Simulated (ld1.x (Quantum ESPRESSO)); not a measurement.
Pseudopotential generation for mercury (Hg): ultrasoft, LDA (PZ), scalar-relativistic.

ld1.x (Quantum ESPRESSO) 7.5 was run on this input:

```
&input
   title='Hg', zed=80., rel=1, dft='PZ', iswitch=3,
   config='[Xe] 4f14 5d10 6s2 6p0',
   nld=3, rlderiv=2.60, eminld=-11.0, emaxld=5.0, deld=0.04
 /
 &inputp
   pseudotype=3, tm=.true., lloc=-1, rcloc=2.10,
   nlcc=.true., new_core_ps=.true., rcore=1.55,
   which_augfun='PSQ', rmatch_augfun=1.10,
   file_pseudopw='Hg.UPF', file_wfcaegen='ae.wfc', file_wfcncgen='nc.wfc', file_beta='beta', file_chi='chi', file_wfcusgen='us.wfc'
 /
6
5S  1  0   2.00   0.00  1.40  1.85  0.0
6S  2  0   2.00   0.00  1.40  1.85  0.0
5P  2  1   6.00   0.00  1.95  2.10  0.0
6P  3  1   0.00   0.00  1.95  2.10  0.0
5D  3  2  10.00   0.00  1.75  2.40  0.0
5D  3  2   0.00  -0.20  1.75  2.40  0.0
 &test
   configts(1)='5s2 5p6 5d10 6s2 6p0'
 /
```

Command:

```bash
ld1.x < Hg.in > Hg.out
```

Output (shortened: banner, matrices, multipoles, cross overlaps and the repeated all-electron block are left out):

```
[... start of the log left out ...]
     s(4D/4D) =  1.000000  <r> =   0.4492  <r2> =    0.2331  r(max) =   0.4037
     s(4F/4F) =  1.000000  <r> =   0.4826  <r2> =    0.2811  r(max) =   0.3653
     s(5D/5D) =  1.000000  <r> =   1.5015  <r2> =    2.6971  r(max) =   1.1682
     s(6S/6S) =  1.000000  <r> =   2.6781  <r2> =    8.2407  r(max) =   2.2100
     s(6P/6P) =  1.000000  <r> =   4.3563  <r2> =   22.8163  r(max) =   3.2559

     ------------------------ End of All-electron run ------------------------

     --------------------- Generating US pseudopotential ---------------------

      Generating local potential from pseudized AE potential:
      Matching radius rcloc =   2.1000

      Local pseudo, rcloc= 2.102 Estimated cut-off energy=     5.74 Ry

      Computing core charge for nlcc:

       r > 1.56 : true rho core
      Core charge pseudized with two Bessel functions
      Integrated core pseudo-charge :   1.01
      Wfc-us  5S rcutus= 1.855  Estimated cut-off energy=    17.22 Ry
      Wfc-us  6S rcutus= 1.855  Estimated cut-off energy=    34.88 Ry
      Wfc-us  5P rcutus= 2.102  Estimated cut-off energy=    20.35 Ry
      Wfc-us  6P rcutus= 2.102  Estimated cut-off energy=    15.45 Ry
      Wfc-us  5D rcutus= 2.382  Estimated cut-off energy=    21.07 Ry
      Wfc-us  5D rcutus= 2.382  Estimated cut-off energy=    31.64 Ry

     Q pseudized with Bessel functions
     Expected ecutrho=     301.2048 due to l1=  2   l2=  2

 %%%%%%%%%%%%%%%%%%%%%%%%%%%%%%%%%%%%%%%%%%%%%%%%%%%%%%%%%%%%%%%%%%%%%%%%%%%%%%
     Error in routine chargeps (1):
     negative rho
 %%%%%%%%%%%%%%%%%%%%%%%%%%%%%%%%%%%%%%%%%%%%%%%%%%%%%%%%%%%%%%%%%%%%%%%%%%%%%%

     stopping ...
```

The run stopped because the spherical valence density built from the smooth waves and the augmentation charge turned negative at some radius.

The run took about 0.8 s on one core of a shared server CPU.
